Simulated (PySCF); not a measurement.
Task: What does the PBE0-D3(BJ)/def2-SVP structure of Ir(CO)4 (`[O+]#[C-]->[Ir](<-[C-]#[O+])(<-[C-]#[O+])<-[C-]#[O+]`) [radical] look like in three dimensions? (Doublet state.)

Result: 
```
atom  x, y, z in Å
Ir1   -0.0014    0.0004    0.0003
C2    -0.9116   -0.1673    1.7025
O3    -1.4479   -0.2675    2.7066
C4     0.9110    0.1663   -1.7009
O5     1.4490    0.2655   -2.7042
C6    -0.1669    1.9287    0.0894
O7    -0.2630    3.0664    0.1404
C8     0.1658   -1.9276   -0.0910
O9     0.2651   -3.0649   -0.1431
```

Any rigid rotation of these coordinates is as good. Atoms count from 1 in this order. Ir1 (iridium bonded to 4 C) is square planar (angles from 89.7° to 179.9°). The 9 heavy atoms lie in one plane (0.001 Å rms). All 4 C–Ir bonds measure 1.937 to 1.938 Å. All 4 C–O bonds measure 1.143 Å.

Bonds between heavy atoms (Å): Ir1–C2 1.938, Ir1–C4 1.937, Ir1–C6 1.937, Ir1–C8 1.937, C2–O3 1.143, C4–O5 1.143, C6–O7 1.143, C8–O9 1.143.

The calculation used PBE0-D3(BJ)/def2-SVP geometry optimisation, gas phase, def2 core potentials past Kr in PySCF.

Point group: D4h (tolerance 0.08 Å). Whether it is a minimum is left open (no frequencies). ⟨S²⟩ = 0.758 (exact for a doublet: 0.75).

Time: 64 s wall. Hardware: one thread, x86-64 server, no GPU, shared host. That covers the optimisation of the geometry.

Neither the SCF state along the optimisation nor the shape of the open-shell metal species was proved the lowest: other solutions of the same spin, or a structure of lower symmetry, can lie below.
